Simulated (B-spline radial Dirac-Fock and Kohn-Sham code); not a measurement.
## Diagram lines of Es³⁺

System: einsteinium as Es³⁺, [Rn] 5f9 7s1 (not the ground configuration).

Level of theory: Dirac-Fock ΔSCF + Breit + QED; a radial finite-basis atomic code. A line energy is the difference of two single-hole energies; the list is a selection of electric-dipole transitions between resolved j subshells. Correlation energy is missing from these numbers.

```tsv
line	energy (eV)	wavelength (Å)
Kβ2'	137051.2	0.090466
Kβ2''	136697.7	0.090700
Kβ1	133121.7	0.093136
Kβ3	131824.4	0.094053
Kα1	118008.9	0.10506
Kα2	112527.6	0.11018
Lγ4	26524.3	0.46744
Lγ6	25718.4	0.48208
Lγ3	25451.6	0.48714
Lγ2	25098.1	0.49400
Lγ1	24830.5	0.49932
Lγ5	23974.9	0.51714
Lβ3	21522.1	0.57608
Lβ1	21244.5	0.58361
Lβ5	20250.6	0.61225
Lβ4	20224.8	0.61303
Lβ7	19943.8	0.62167
Lβ2	19412.3	0.63869
Lβ15	19349.2	0.64077
Lη	18874.8	0.65688
```

Values without a named source are computed, but for edge energies of neutral atoms, which are taken from tables.
